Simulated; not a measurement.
Reaction (substitution at a C–C bond): `BC(=C)CI` + `O[SiH2]F` → `BC(=C)O[SiH2]F` + `CI`

Isolated molecules relaxed with PBE0-D4/def2-TZVP; ΔE leaves out vibrations. CCSD(T)/CBS adds triple-zeta CCSD(T) − MP2 to the extrapolated MP2 energy (def2 sets, frozen cores). Elements past krypton have def2 core potentials. For I outer-core shells are correlated without core-valence functions, which leaves a few kJ/mol of doubt a bond. Each species was taken in one conformer, which may not be the lowest.

| species | MP2/def2-TZVPP energy (Eh) |
| --- | --- |
| `BC(=C)CI` | -439.54844 |
| `O[SiH2]F` | -465.81088 |
| `BC(=C)O[SiH2]F` | -568.36722 |
| `CI` | -336.97133 |

**Question.** Work out ΔE.

**Answer.** ΔE = (-568.36722) + (-336.97133) − (-439.54844) − (-465.81088) = 0.02077 Eh = +0.57 eV. CCSD(T)/CBS gives +0.48 eV.

Largest T1 diagnostic among the species: 0.012.

The D4 term adds +0.03 eV with B3LYP and +0.02 eV with PBE0; it sums over pairs of atoms, weighted by their polarisabilities, and B3LYP, whose exchange is more repulsive, gets the larger term. In def2-TZVPP, CCSD(T) changes the Hartree–Fock value by +0.11 eV (the triples alone add +0.01 eV) and MP2 changes it by +0.22 eV.

B3LYP here is the variant with VWN-RPA as its local correlation; programs differ in this.

Wall times of runs on species here (5 to 12 atoms): PBE0-D4/def2-TZVPP single point (4 runs), 0.6 to 2.9 s each; CCSD(T)/def2-TZVPP single point (4 runs), 5.5 s to 3.9 min each. They ran on 2 to 4 threads of Arm Neoverse V1 or Arm Neoverse V2 (where recorded). Some hosts were shared with other jobs. The program was a development build.
